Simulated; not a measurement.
Results of a calculation; reference values are marked as such.
Trend from O2+ to Po2+: ionisation energy by Delta-SCF between NIST ground configurations, and size. Level of theory: Dirac Kohn-Sham, PBE, spin-unpolarised, spherical densities, point nucleus; open shells fill j = l - 1/2 first (a radial shooting solver on a logarithmic mesh with Libxc functionals).

species      configuration  IE (eV)  NIST (eV)       kind   -e(HOMO) (eV)  outermost  <r> outermost (bohr)  r at 0.001 e/bohr^3 (bohr)
O2+           [He] 2s2 2p2   53.897     54.936  semi-emp.  43.263 (2p1/2)      2s1/2                  1.03                        2.58
S2+           [Ne] 3s2 3p2   34.107      34.86  semi-emp.  28.032 (3p1/2)      3p1/2                  1.76                        3.39
Se2+     [Ar] 3d10 4s2 4p2   31.166      31.70       exp.  25.708 (4p1/2)      4p1/2                  1.97                        3.57
Te2+     [Kr] 4d10 5s2 5p2   27.537      27.84       exp.  22.837 (5p1/2)      5p1/2                  2.29                        3.90
Po2+              [Hg] 6p2   27.574         27  semi-emp.  22.899 (6p1/2)      6p1/2                  2.32                        3.91

Reference values: NIST Atomic Spectra Database (exp. = measured, semi-emp. = semi-empirical, theory = theoretical value adopted there). Spin polarisation and multiplet splitting are left out, so open shells lie too high by an amount that depends on their filling.

Beside tabulated values, note that spin-unpolarised runs miss the spin-polarisation part of the exchange energy of open shells.

Timing: 10 timed runs behind this took 0.04 to 0.21 s of wall time each (median 0.12 s), on one thread (processor not recorded).
